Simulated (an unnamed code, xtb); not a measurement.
One start relaxed at several levels (xtb for GFN2-xTB, else the unnamed code in def2-TZVP; the unnamed code runs unrestricted): ZnCl2 (intended: bonds Zn1–Cl2, Zn1–Cl3), positions of Zn1 and Cl2 exchanged.

```xyz
3

Zn    -0.8888     0.2285    -1.9310
Cl     0.0000     0.0000     0.0000
Cl     0.8888    -0.2285     1.9310
```
Charge 0, spin multiplicity 3.

The start has about C∞v symmetry, which a relaxation tends to keep; saddle points are then followed down their imaginary modes, and whether a run stops on one can hang on numerical noise. Bonds are judged by distance (1.2 times the sum of covalent radii, 1.32 for bridging hydrogen, 1.5 where pieces are held stiffly; atoms across a flat four-ring of two O, N, S or halogen bridges, and doubly bridged s-block atoms, are not joined).

"Same bonds" means the intended two Zn–Cl bonds, not those of the Zn–Cl–Cl start. The multiplicity alone is fixed; the levels may sit in different spatial states.

```tsv
level	first stationary point	lowering from it (kcal/mol)	final structure	point group	Cl–Zn bonds (Å)	lowest mode (cm⁻¹)	rough cost (core-s, shared machine)
GFN2-xTB	saddle of order 2, 94i, 94i cm⁻¹	23.0	same bonds	C2v	2.426	162	-
PBE	saddle of order 2, 103i, 103i cm⁻¹	22.1	same bonds	C2v	2.364	167	300
PBE0	___	___	same bonds	C2v	___	___	500
```

### Question
Estimate the withheld PBE0 entries.

### Answer

- PBE0, first stationary point: saddle of order 2, 43i, 43i cm⁻¹
- PBE0, lowering from it (kcal/mol): 17.7
- PBE0, Cl–Zn bonds (Å): 2.349 to 2.350
- PBE0, lowest mode (cm⁻¹): 185

The multiplicity was held at 3; other spin states were not compared. This triplet is an excited state: ground-state ZnCl2 is a linear closed-shell singlet. At every level the first point is linear Zn–Cl···Cl, a ZnCl unit and a Cl atom; which piece holds the spin is not read from the run.
GFN2-xTB: This xTB method has no spin polarisation; the multiplicity only sets the occupations.
PBE: At the end point <S²> = 2.00.
PBE0: At the end point <S²> = 2.01.
